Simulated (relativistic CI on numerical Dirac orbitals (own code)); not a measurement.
## Level scheme of At48+

Computed by Dirac-Coulomb-Breit CI, KLI orbitals optimised for each configuration, model QED (radiative potential, 1s self-energy scaled to tabulated hydrogen-like ionisation energies), unscaled Slater integrals (own radial code, finite nucleus).

Configuration list (outside the closed core [Ar] 3d10): 4s2.4p6.4d, 4s2.4p6.4f, 4s2.4p5.4d2, 4s2.4p5.4d.4f, 4s.4p6.4d2, 4s.4p6.4d.4f, 4s2.4p6.5s, 4s2.4p6.5p, 4s2.4p6.5d, 4p6.4d2.4f, 4s2.4p5.4d.5s, 4s2.4p6.5f, 4s2.4p5.4d.5p, 4s.4p6.4f.5s, 4s2.4p6.5g, 4s2.4p5.4d.5d, 4s.4p6.4d.5s, 4p6.4d3, 4p5.4d4, 4p5.4d3.4f, 4p6.4d.4f2, 4p6.4f3, 4p5.4d2.4f2, 4p5.4d.4f3, 4p6.4f2.5s, 4s.4p6.4f2, 4s.4p5.4f3, 4s.4p6.4f.5p, 4s.4p5.4f2.5p, 4p6.4f2.5p. Double excitations out of closed p, d and f shells are left out; levels of such configurations are missing from the list, as are those of other unlisted configurations, and high levels can miss mixing partners. These lack a partner that the ground configuration has and come out too high: 4s2.4p5.4d.5s, 4s2.4p5.4d.5p, 4s2.4p5.4d.5d, 4s2.4p6.5d, 4s2.4p6.5f.

The lowest level is 4s2.4p6.4d 2D_3/2, with 100 % of that term; Hund's rules for 4s2.4p6.4d give 2D with J = 3/2, in agreement.

| No. | Configuration | Term | J | E (cm⁻¹) | % | Landé g | jj configuration (%) |
| --- | --- | --- | --- | --- | --- | --- | --- |
| 1 | 4s2.4p6.4d | 2D | 3/2 | 0 | 100 | 0.793 | 4d3/2 (100) |
| 2 | 4s2.4p6.4d | 2D | 5/2 | 324642 | 100 | 1.194 | 4d5/2 (100) |
| 3 | 4s2.4p5.4d2 | 4D° | 3/2 | 1559150 | 40 | 0.968 | 4p3/2^3 4d3/2^2 (98) |
| 4 | 4s2.4p5.4d2 | 4D° | 1/2 | 1569208 | 83 | 0.137 | 4p3/2^3 4d3/2^2 (93) |
| 5 | 4s2.4p5.4d2 | 4F° | 5/2 | 1594927 | 34 | 1.012 | 4p3/2^3 4d3/2^2 (97) |
| 6 | 4s2.4p5.4d2 | 2G° | 7/2 | 1609030 | 34 | 1.020 | 4p3/2^3 4d3/2^2 (99) |
| 7 | 4s2.4p5.4d2 | 2P° | 3/2 | 1690908 | 31 | 1.332 | 4p3/2^3 4d3/2^2 (96) |
| 8 | 4s2.4p5.4d2 | 4D° | 5/2 | 1854461 | 48 | 1.288 | 4p3/2^3 4d3/2 4d5/2 (99) |
| 9 | 4s2.4p5.4d2 | 4G° | 9/2 | 1884384 | 70 | 1.172 | 4p3/2^3 4d3/2 4d5/2 (100) |
| 10 | 4s2.4p5.4d2 | 4F° | 7/2 | 1891331 | 40 | 1.260 | 4p3/2^3 4d3/2 4d5/2 (96) |
| 11 | 4s2.4p5.4d2 | 4D° | 3/2 | 1912656 | 45 | 1.090 | 4p3/2^3 4d3/2 4d5/2 (96) |
| 12 | 4s2.4p5.4d2 | 4P° | 5/2 | 1917298 | 38 | 1.206 | 4p3/2^3 4d3/2 4d5/2 (98) |
| 13 | 4s2.4p5.4d2 | 2H° | 11/2 | 1928855 | 68 | 1.142 | 4p3/2^3 4d3/2 4d5/2 (98) |
| 14 | 4s2.4p5.4d2 | 2G° | 7/2 | 1936592 | 45 | 1.066 | 4p3/2^3 4d3/2 4d5/2 (99) |
| 15 | 4s2.4p5.4d2 | 2S° | 1/2 | 1958387 | 32 | 1.640 | 4p3/2^3 4d3/2 4d5/2 (99) |
| 16 | 4s2.4p5.4d2 | 2F° | 7/2 | 1983258 | 34 | 1.147 | 4p3/2^3 4d3/2 4d5/2 (98) |
| 17 | 4s2.4p5.4d2 | 4D° | 5/2 | 1987970 | 44 | 1.227 | 4p3/2^3 4d3/2 4d5/2 (98) |
| 18 | 4s2.4p5.4d2 | 4S° | 3/2 | 2001252 | 34 | 1.433 | 4p3/2^3 4d3/2 4d5/2 (98) |
| 19 | 4s2.4p5.4d2 | 2G° | 9/2 | 2009862 | 62 | 1.105 | 4p3/2^3 4d3/2 4d5/2 (98) |
| 20 | 4s2.4p5.4d2 | 2F° | 5/2 | 2053735 | 54 | 0.875 | 4p3/2^3 4d3/2 4d5/2 (62) |
| 21 | 4s2.4p5.4d2 | 2D° | 3/2 | 2125534 | 40 | 0.861 | 4p3/2^3 4d3/2 4d5/2 (94) |
| 22 | 4s2.4p5.4d2 | 2P° | 1/2 | 2194705 | 73 | 0.662 | 4p3/2^3 4d3/2 4d5/2 (88) |
| 23 | 4s2.4p5.4d2 | 4G° | 11/2 | 2208527 | 68 | 1.209 | 4p3/2^3 4d5/2^2 (98) |
| 24 | 4s2.4p5.4d2 | 2F° | 7/2 | 2219859 | 35 | 1.204 | 4p3/2^3 4d5/2^2 (70) |
| 25 | 4s2.4p5.4d2 | 2D° | 5/2 | 2236576 | 53 | 1.209 | 4p3/2^3 4d5/2^2 (99) |
| 26 | 4s2.4p5.4d2 | 4F° | 9/2 | 2258144 | 47 | 1.191 | 4p3/2^3 4d5/2^2 (98) |
| 27 | 4s2.4p5.4d2 | 2P° | 1/2 | 2299238 | 57 | 1.123 | 4p3/2^3 4d5/2^2 (96) |
| 28 | 4s2.4p5.4d2 | 2F° | 7/2 | 2328379 | 39 | 1.198 | 4p3/2^3 4d5/2^2 (76) |
| 29 | 4s2.4p6.4f | 2F° | 5/2 | 2383884 | 61 | 0.872 | 4f5/2 (61) |
| 30 | 4s2.4p5.4d2 | 2P° | 3/2 | 2396415 | 58 | 1.274 | 4p3/2^3 4d5/2^2 (99) |

Energies count from the lowest computed level; ° marks odd parity. Filled j subshells are mostly left out of the jj labels.

The mean weight of the leading LS term, summed over parents, in these 30 levels is 52 %, and that of the leading jj configuration (from the same eigenvectors) 93 %, so jj coupling describes them better and the LS labels are nominal.

At this charge energies of transitions that change n are usually good to better than 1 %, and those within a shell (Δn = 0) to a few per cent.

LS names give the leading component of a level, which can be under half, so a name can repeat, a term be missing and a line seem to break the LS rules.

Time and hardware: the calculation behind this needed 13 s of wall time on one thread of Arm Neoverse V2. The host was shared with other jobs, which can slow a run.
